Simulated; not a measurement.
Consider the redistribution: `C[Si](C)(N)F` + `N#C[Si](N)(N)Cl` → `C[Si](C)(F)C#N` + `N[Si](N)(N)Cl`.

Gas-phase electronic energies from the program, PBE0-D4/def2-TZVP geometries. CBS: MP2 limit from def2 TZ/QZ plus the TZ coupled-cluster correction, frozen cores. Functionals use def2-TZVPP. HSE06 is defined as in plane-wave codes. Each species was taken in one conformer, which may not be the lowest.

```csv
level,ΔE (eV)
revPBE-D4,0.06
r2SCANh-D4,0.05
PBE0,0.05
HSE06,0.05
CCSD/def2-SVP,0.12
HF/def2-TZVPP,0.04
HF/CBS(def2),0.03
MP2/CBS(def2),0.06
```

(1) What does CCSD(T)/CBS give? (An estimate is asked.)

Largest T1 diagnostic among the species: 0.012.

## Answers

(1) The calculation gave: +0.05 eV. The listed levels differ from it by 0.01, 0.00, 0.00, 0.00, 0.07, -0.01, -0.02, 0.01 eV.

In def2-TZVPP, CCSD(T) changes the Hartree–Fock value by +0.03 eV (the triples alone add +0.01 eV) and MP2 changes it by +0.04 eV. Leaving LDA and LC-ωPBE aside and taking each functional with its dispersion term where it has one, the values, not all of them listed here, spread over 0.01 eV, from ωB97M-V to BLYP-D4.

CCSD(T)/CBS has its own doubt, a few kJ/mol and more with outer-core shells, so smaller differences from it don't rank the levels.

Wall-clock times of runs on species here (10 to 13 atoms): BLYP-D4/def2-TZVPP single point (4 runs), 1.4 to 2.6 s each; PBE0-D4/def2-TZVP vibrational analysis (4 runs), 1.7 to 3.7 min each. They ran on 4 threads of various Arm Neoverse and Intel Xeon processors (where recorded). Some hosts were shared with other jobs. The program was a development build.
